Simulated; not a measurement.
Values are calculated unless marked as measured or tabulated.
Question: The mean radii <r> (bohr) of the occupied orbitals of an atom or ion are listed with their occupations. Level of theory: scalar-relativistic Kohn-Sham, BLYP, spin-polarised, spherical densities, point nucleus (a radial shooting solver on a logarithmic mesh with Libxc functionals).

| orbital | occ. | <r> |
|---|---|---|
| 1s down | 1 | 0.01386 |
| 1s up | 1 | 0.01386 |
| 2s up | 1 | 0.05821 |
| 2s down | 1 | 0.05821 |
| 2p up | 3 | 0.05412 |
| 2p down | 3 | 0.05412 |
| 3s up | 1 | 0.1502 |
| 3s down | 1 | 0.1502 |
| 3p up | 3 | 0.1543 |
| 3p down | 3 | 0.1543 |
| 3d up | 5 | 0.1403 |
| 3d down | 5 | 0.1402 |
| 4s up | 1 | 0.3258 |
| 4s down | 1 | 0.3258 |
| 4p up | 3 | 0.3507 |
| 4p down | 3 | 0.3507 |
| 4d up | 5 | 0.3643 |
| 4d down | 5 | 0.3643 |
| 4f up | 7 | 0.3623 |
| 4f down | 7 | 0.3622 |
| 5s up | 1 | 0.6820 |
| 5s down | 1 | 0.6814 |
| 5p up | 3 | 0.7685 |
| 5p down | 3 | 0.7676 |
| 5d up | 5 | 0.9078 |
| 5d down | 5 | 0.9064 |
| 6s up | 1 | 1.504 |
| 6s down | 1 | 1.508 |
| 6p up | 3 | 1.846 |
| 6p down | 3 | 1.859 |
| 7s up | 1 | 3.742 |
| 5f up | 2 | 1.544 |
| 7s down | 1 | 3.783 |

Name the element and its charge. Open shells, if any, are filled with parallel spins first.

Answer: Z = 91, protactinium, charge +1: Pa+ in [Rn] 5f2 7s2. The 1s radius gives Z: for a bare nucleus <r> = (2 gamma + 1)/(2Z) with gamma = sqrt(1 - (Z/c)^2), 0.01371 bohr for Z = 91, and screening makes it slightly larger (0.01386 here). The occupations add up to 90, and the charge is Z minus that.

Timing: the run behind this took 0.4 s on one thread (processor not recorded).
